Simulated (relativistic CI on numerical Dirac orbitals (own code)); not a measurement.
Level scheme of Db²⁹⁺

Calculated at this level of theory: Dirac-Coulomb-Breit CI, orbitals from a KLI potential per configuration, model QED (radiative potential, 1s self-energy scaled to tabulated hydrogen-like ionisation energies), unscaled Slater integrals (own radial code, finite nucleus).

Configuration list (outside the closed core [Kr] 4d10): 4f14 5s2 5p6 5d8, 4f14 5s2 5p6 5d7 5f, 4f14 5s2 5p5 5d9, 4f14 5s2 5p6 5d7 6s, 4f14 5s2 5p6 5d7 5g, 4f14 5s2 5p5 5d8 5f, 4f14 5s 5p6 5d9, 4f14 5s2 5p6 5d7 6p, 4f14 5s2 5p6 5d6 5f 6s, 4f14 5s2 5p5 5d8 5g, 4f14 5s 5p6 5d8 5f, 4f14 5s2 5p6 5d6 6s 6p, 4f14 5s2 5p6 5d7 6d, 4f14 5s2 5p5 5d8 6s, 4f14 5s2 5p6 5d7 6f, 4f14 5s2 5p6 5d7 7p, 4f14 5s2 5p5 5d8 6d, 4f13 5s2 5p6 5d9, 4f14 5p6 5d9 5f, 4f14 5s2 5p6 5d6 6s2, 4f14 5s2 5p6 5d5 5f 6s2, 4f14 5s2 5p6 5d5 5g 6s2, 4f14 5s2 5p5 5d6 5f 6s2, 4f14 5p6 5d10, 4f14 5p5 5d10 5f, 4f14 5p6 5d9 6s, 4f14 5p5 5d10 6s, 4f14 5p5 5d9 5f 6s. Double excitations out of closed p, d and f shells are left out; levels of such configurations are missing from the list, as are those of other unlisted configurations, and high levels can miss mixing partners. These lack a partner that the ground configuration has and come out too high: 4f14 5s2 5p5 5d8 5g, 4f14 5s2 5p5 5d8 6d.

The lowest level is 4f14 5s2 5p6 5d8 3F_4, with 85 % of that term; Hund's rules for 4f14 5s2 5p6 5d8 give 3F with J = 4, in agreement.

```
No.        Configuration  Term  J   E (eV)   %  Lifetime (s)  jj configuration (%)
  1     4f14 5s2 5p6 5d8    3F  4    0.000  85                        5d5/2^4 (99)
  2     4f14 5s2 5p6 5d8    1D  2    2.583  48      7.39e+01          5d5/2^4 (99)
  3     4f14 5s2 5p6 5d8    3P  0    9.013  51      1.82e-01          5d5/2^4 (98)
  4     4f14 5s2 5p6 5d8    3F  3   23.902  99      5.91e-06  5d3/2^3 5d5/2^5 (99)
  5     4f14 5s2 5p6 5d8    3P  2   26.597  50      1.03e-05  5d3/2^3 5d5/2^5 (99)
  6     4f14 5s2 5p6 5d8    3P  1   27.712  99      8.99e-06  5d3/2^3 5d5/2^5 (99)
  7     4f14 5s2 5p6 5d8    1G  4   28.179  85      2.04e-05  5d3/2^3 5d5/2^5 (99)
  8     4f14 5s2 5p6 5d8    3F  2   50.026  61      3.73e-06  5d3/2^2 5d5/2^6 (99)
  9     4f14 5s2 5p6 5d8    1S  0   57.565  51      2.71e-06  5d3/2^2 5d5/2^6 (98)
 10     4f14 5s2 5p5 5d9   1D°  2  167.119  38      5.10e-11  5p3/2^3 5d5/2^5 (74)
 11     4f14 5s2 5p5 5d9   3F°  4  167.397  82      8.94e-11  5p3/2^3 5d5/2^5 (82)
 12     4f14 5s2 5p5 5d9   3D°  3  167.722  38      5.63e-11  5p3/2^3 5d5/2^5 (47)
 13           5d7(2G) 5f   3G°  4  170.162  27      2.58e-10    5d5/2^3 5f5/2 (90)
 14           5d7(4F) 5f   5G°  5  170.585  32      2.85e-09    5d5/2^3 5f5/2 (88)
 15           5d7(2G) 5f   3P°  2  171.785  25      1.46e-09    5d5/2^3 5f5/2 (93)
 16           5d7(4F) 5f   5H°  6  172.362  24      1.38e-04    5d5/2^3 5f5/2 (84)
 17           5d7(2P) 5f   3D°  1  172.560  44      2.63e-10    5d5/2^3 5f5/2 (77)
 18           5d7(2D) 5f   3F°  2  173.042  43      1.51e-10    5d5/2^3 5f5/2 (85)
 19           5d7(4F) 5f   3I°  7  173.071  31      4.15e-02    5d5/2^3 5f5/2 (95)
 20           5d7(2G) 5f   3F°  3  173.753  23      4.95e-11    5d5/2^3 5f5/2 (53)
 21           5d7(2P) 5f   3G°  4  174.360  30      5.86e-10    5d5/2^3 5f5/2 (91)
 22           5d7(2P) 5f   3F°  3  175.199  34      6.61e-10    5d5/2^3 5f5/2 (88)
 23           5d7(4F) 5f   3H°  6  176.710  44      1.93e-05    5d5/2^3 5f7/2 (84)
 24           5d7(2D) 5f   3P°  0  176.755  57      4.18e-09    5d5/2^3 5f5/2 (97)
 25           5d7(4F) 5f   5I°  8  177.059  56      2.23e-03    5d5/2^3 5f7/2 (99)
 26           5d7(2P) 5f   3D°  1  178.030  32      4.10e-11    5d5/2^3 5f5/2 (53)
 27  4f14 5s2 5p6 5d7 5f   3G°  5  178.409  28      6.99e-09    5d5/2^3 5f5/2 (59)
 28           5d7(4F) 5f   5H°  7  178.511  41      5.32e-04    5d5/2^3 5f7/2 (93)
 29           5d7(2D) 5f   3F°  3  178.567  33      1.50e-10    5d5/2^3 5f5/2 (89)
 30           5d7(4F) 5f   3D°  2  178.630  35      4.32e-10    5d5/2^3 5f7/2 (92)
```

Energies count from the lowest computed level; ° marks odd parity; lifetimes are radiative, by E1, M1, E2, M2, E3 decay to levels of this space only. Percentages are summed over parent terms; the parents shown are those of the largest component, closed shells are left out there. Filled j subshells are mostly left out of the jj labels.

The mean weight of the leading LS term, summed over parents, in these 30 levels is 48 %, and that of the leading jj configuration (from the same eigenvectors) 87 %, so jj coupling describes them better and the LS labels are nominal.

At this charge energies of transitions that change n are usually good to better than 1 %, and those within a shell (Δn = 0) to a few per cent. Terms inside the open d or f shell come out 10 to 20 % too wide with unscaled integrals.

LS names give the leading component of a level, which can be under half, so a name can repeat, a term be missing and a line seem to break the LS rules.

Run time: the calculation behind this needed 8 s on one thread of Arm Neoverse V2. The host was shared, so the time is rough.
